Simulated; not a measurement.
**Nudged elastic band run: BClH4OSn**

Input:

```yaml
crystal:
  periodic: [false, false, false]
  atoms:
    - { symbol: B, position_ang: [-0.735798, 1.589937, -0.144024] }
    - { symbol: Sn, position_ang: [0.487298, -0.322785, -0.204518] }
    - { symbol: O, position_ang: [0.246191, -1.301349, 1.477993] }
    - { symbol: Cl, position_ang: [-0.447507, -1.723924, -1.879032] }
    - { symbol: H, position_ang: [-0.827064, 2.258646, -1.129726] }
    - { symbol: H, position_ang: [-1.288466, 1.920876, 0.861027] }
    - { symbol: H, position_ang: [2.154818, -0.268683, -0.558702] }
    - { symbol: H, position_ang: [0.502728, -2.209918, 1.521282] }
basis:
  gaussian: { orbitals: def2-SVP }
hamiltonian:
  xc: hf
neb:
  order_check: false
  images: 7
  f_tol: 0.05
  max_iterations: 60
  initial_path: idpp
  final_atoms:
    - { symbol: B, position_ang: [-0.73569039, 1.58507487, -0.13485143] }
    - { symbol: Sn, position_ang: [0.51281748, -0.31205019, -0.17871285] }
    - { symbol: O, position_ang: [0.11099472, -1.36453182, 1.42669781] }
    - { symbol: Cl, position_ang: [-0.28728922, -1.5865449, -2.01715465] }
    - { symbol: H, position_ang: [-1.75093641, 1.59732715, 0.49297782] }
    - { symbol: H, position_ang: [-0.40217891, 2.5481892, -0.75901647] }
    - { symbol: H, position_ang: [2.20561386, -0.27619412, -0.37796058] }
    - { symbol: H, position_ang: [0.43886888, -2.24847019, 1.49232036] }
```

Launched with:

```bash
$ dft run input.yaml --threads 1 --pin off --max-ram 2048MiB --backend cpu --events-out ev --progress --plain --runs-dir out
```

Output, in part (warnings, iteration lines, the closing report on the highest movable image, with atoms numbered from 0):

```
NEB end point (image 0): max|allowed force component| = 7.721e-3 eV/Å (the criterion of neb.relax_end_points is 1.000e-2)
NEB end point (image 8): max|allowed force component| = 8.278e-3 eV/Å (the criterion of neb.relax_end_points is 1.000e-2)
NEB iter   1: max|band force component| = 7.923e-1 eV/Å  barrier→ = 0.0898 eV  barrier← = 0.0912 eV  Δτ_max = 0.1952 Å  (324 SCF iters)
NEB iter   2: max|band force component| = 6.971e-1 eV/Å  barrier→ = 0.1298 eV  barrier← = 0.1312 eV  Δτ_max = 0.1112 Å  (275 SCF iters)
NEB iter   3: max|band force component| = 1.386e-1 eV/Å  barrier→ = 0.0048 eV  barrier← = 0.0062 eV  CI = image 5  Δτ_max = 0.0178 Å  (267 SCF iters)
NEB iter   4: max|band force component| = 4.353e-2 eV/Å  barrier→ = 0.0024 eV  barrier← = 0.0039 eV  CI = image 5  Δτ_max = 0.0306 Å  (266 SCF iters)
NEB iter   5: max|band force component| = 4.430e-2 eV/Å  barrier→ = 0.0022 eV  barrier← = 0.0037 eV  CI = image 6  Δτ_max = 0.0341 Å  (39 SCF iters)
NEB iter   6: max|band force component| = 4.345e-2 eV/Å  barrier→ = 0.0010 eV  barrier← = 0.0024 eV  CI = image 4  Δτ_max = 0.0323 Å  (38 SCF iters)
NEB iter   7: max|band force component| = 3.718e-2 eV/Å  barrier→ = 0.0007 eV  barrier← = 0.0022 eV  CI = image 6  Δτ_max = 0.0000 Å  (303 SCF iters)
Total energy: -21075.59720111 eV, -774.5139115878 hartree
Atom 0 at    -0.629402     1.631075     0.072471 Å, force     0.022297    -0.034755     0.034024 eV/Å
Atom 1 at     0.553396    -0.307490    -0.067439 Å, force    -0.007084    -0.008599    -0.011984 eV/Å
Atom 2 at    -0.526341    -1.685080     0.822052 Å, force     0.016594     0.009697    -0.014168 eV/Å
Atom 3 at     0.694173    -0.937176    -2.353131 Å, force    -0.001554     0.002412     0.015270 eV/Å
Atom 4 at    -1.705999     1.680667    -0.438377 Å, force    -0.009867     0.009332    -0.013572 eV/Å
Atom 5 at    -0.189944     2.580241     0.649715 Å, force    -0.010220     0.021705    -0.010726 eV/Å
Atom 6 at     2.156462    -0.429740     0.501837 Å, force    -0.004997    -0.003711    -0.001758 eV/Å
Atom 7 at    -0.260145    -2.589698     0.757171 Å, force    -0.005170     0.003919     0.002913 eV/Å
Dipole moment:     0.154646     0.357154     0.389741 e Å
```

The run converged. The band force fell under the threshold earlier too, but the program's further tests of the path sent the band on. The top lies less than 8 meV above the higher end, about what the thresholds resolve: that end is a shoulder or a very shallow well. A vibrational analysis at the climbing image gives one clearly imaginary mode, 49i cm⁻¹: a first-order saddle point.

Final band (atoms are numbered from 1 in the order of the input):

```tsv
image	path coordinate (Å)	energy (eV)	dihedral H6–B1–Sn2–Cl4 (°)
0	0.00	0.000	121
1	0.44	0.001	140
2	0.89	0.001	158
3	1.33	0.000	177
4	1.78	0.000	-165
5	2.23	0.001	-146
6	2.67	0.001	-127
7	3.11	0.000	-107
8	3.56	-0.001	-89
```

Time of the run: 87 s on 1 thread of Arm Neoverse V1 (shared host), peak memory 0.28 GiB.
